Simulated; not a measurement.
Zr33+, configuration [He] 2s2 2p3 (the NIST ground configuration). Method: Dirac Kohn-Sham, BLYP, spin-unpolarised, spherical densities, finite nucleus; open shells fill j = l - 1/2 first; Fermi nuclear charge, rms radius 4.2694 fm; computed with a radial shooting solver on a logarithmic mesh with Libxc functionals.

Radial electron density D(r) = 4 pi r^2 rho(r):

```
   r/bohr * D(r) (the largest magnitude, 48.7, reaches the edge; | marks zero)
 0.001745 | *
 0.002165 |  *
 0.002688 |    *
 0.003336 |      *
  0.00414 |        *
 0.005179 |            *
 0.006428 |                 *
 0.007978 |                       *
 0.009901 |                              *
  0.01229 |                                      *
  0.01537 |                                             *
  0.01908 |                                                   *
  0.02368 |                                                      *
  0.02939 |                                                    *
  0.03648 |                                               *
  0.04527 |                                       *
  0.05664 |                                 *
  0.07029 |                               *
  0.08724 |                                   *
   0.1083 |                                       *
   0.1344 |                                     *
   0.1668 |                            *
   0.2086 |               *
    0.259 |     *
   0.3214 | *
   0.3989 *
    0.495 *
   0.6144 *
```

D(r) has 2 maxima, at r = 0.0245, 0.115 bohr, and minima at 0.0665 bohr, inside which lie 2.28 electrons.

The run behind this took 0.06 s (wall time) on one thread (processor not recorded).
